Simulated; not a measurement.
Reactions of ClH4O2ScSi, SMILES `[OH][Sc]([Cl])[O][SiH3]`.

Isolated molecules relaxed with PBE0-D4/def2-TZVP; ΔE leaves out vibrations. CCSD(T)/CBS adds triple-zeta CCSD(T) − MP2 to the extrapolated MP2 energy (def2 sets, frozen cores). This one scheme is used for every species. DFT in def2-TZVPP. B3LYP here is the variant with VWN-RPA as its local correlation; programs differ in this. For Sc outer-core shells are correlated without core-valence functions, which leaves a few kJ/mol of doubt a bond. Scalar relativity is left out up to krypton. Each species was taken in one conformer, which may not be the lowest.

```tsv
reaction	B3LYP-D4 (kcal/mol)	r2SCAN-D4 (kcal/mol)	CCSD(T)/CBS(def2) (kcal/mol)
`[OH][Sc]([Cl])[O][SiH3]` + silanol → `[SiH3][O][Sc]([Cl])[O][SiH3]` + H₂O	-5.9	-5.4	-7.0
`[OH][Sc]([Cl])[O][SiH3]` + NH₃ → `[NH2][Sc]([Cl])[O][SiH3]` + H₂O	16.4	16.5	16.2
`[OH][Sc]([Cl])[O][SiH3]` + HCl → `[OH][Sc]([Cl])[Cl]` + silanol	-3.7	-5.1	-3.0
`[OH][Sc]([Cl])[O][SiH3]` + `CCB(O)S` → `CCB(S)O[SiH3]` + `[OH][Sc]([OH])[Cl]`	5.1	6.1	6.1
`[OH][Sc]([Cl])[O][SiH3]` + `OC(O)Cl` → `OC(Cl)O[SiH3]` + `[OH][Sc]([OH])[Cl]`	5.5	5.9	6.5
`[OH][Sc]([Cl])[O][SiH3]` + `OB(O)Cl` → `OB(Cl)O[SiH3]` + `[OH][Sc]([OH])[Cl]`	4.8	5.4	5.5
`[OH][Sc]([Cl])[O][SiH3]` + H–F → `[F][Sc]([Cl])[O][SiH3]` + H₂O	-12.3	-13.1	-10.4
`[OH][Sc]([Cl])[O][SiH3]` + `OCF` → `FCO[SiH3]` + `[OH][Sc]([OH])[Cl]`	6.8	6.9	7.4
`[OH][Sc]([Cl])[O][SiH3]` + NH₃ → `[NH2][Sc]([OH])[Cl]` + silanol	22.3	22.0	23.4
`[OH][Sc]([Cl])[O][SiH3]` + HCl → `[SiH3][O][Sc]([Cl])[Cl]` + H₂O	-9.3	-10.1	-9.8
```

Largest T1 diagnostic: 0.015, for `[OH][Sc]([OH])[Cl]`.

Wall times of runs on species here (2 to 15 atoms): PBE0-D4/def2-TZVPP single point (21 runs), 0.15 to 26 s each on 2 to 4 threads, plus one NVIDIA H100 GPU for 2 of the runs; PBE0-D4/def2-TZVP vibrational analysis (20 runs), 0.8 s to 4.3 min each on 2 to 4 threads, plus one NVIDIA H100 GPU for 2 of the runs. They ran on various AMD EPYC, Arm Neoverse and Intel Xeon processors (where recorded). Some hosts and some GPUs were shared, and the program was a development build.
